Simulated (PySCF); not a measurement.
triplet silylene (H2Si), triplet, geometry from GFN2-xTB; M06/def2-TZVP (PySCF).

This input is right and runs as meant.

Here is a job for PySCF.
```python
from pyscf import gto, scf, dft

mol = gto.M(
    atom='''
Si   -0.00639139   -0.00195053    0.08523542
H     0.04566728    1.28384221   -0.56751131
H     0.04381220   -1.25653473   -0.62578461
''',
    basis='def2-tzvp',
    spin=2,
    verbose=3,
)

mf = dft.UKS(mol)
mf.xc = 'm06'
mf.kernel()
mf.analyze()
```

It converges to -290.56365 Eh.

Edit:
```diff
     atom='''
-Si   -0.00639139   -0.00195053    0.08523542
+Si   -0.00639139   -0.00195053
```

Q: Predict the outcome of the edited job.

A: The z coordinate of atom 1 was lost. The program stops before any SCF cycle: `ValueError: Zmatrix format error at L1 H     0.04566728    1.28384221   -0.56751131`.

Edit:
```diff
     spin=2,
+    max_memory=4,
 )
```

Q: Predict the outcome of the edited job.

A: max_memory was typed in GB, but PySCF reads MB. The program accepts it and gives the same energy as the correct input, -290.56365 Eh, so here the slip does no harm.

Edit:
```diff
     basis='def2-tzvp',
-    spin=2,
 )
```

Q: What does the program do after this edit?

A: spin was left out for an open shell. The run ends without an error, but with the wrong result: -290.57838 Eh against -290.56365 Eh for the correct input (-9.25 kcal/mol). Signs: electrons (alpha, beta) 8, 8 in place of 9, 7; <S^2> 0.00 in place of 2.00.
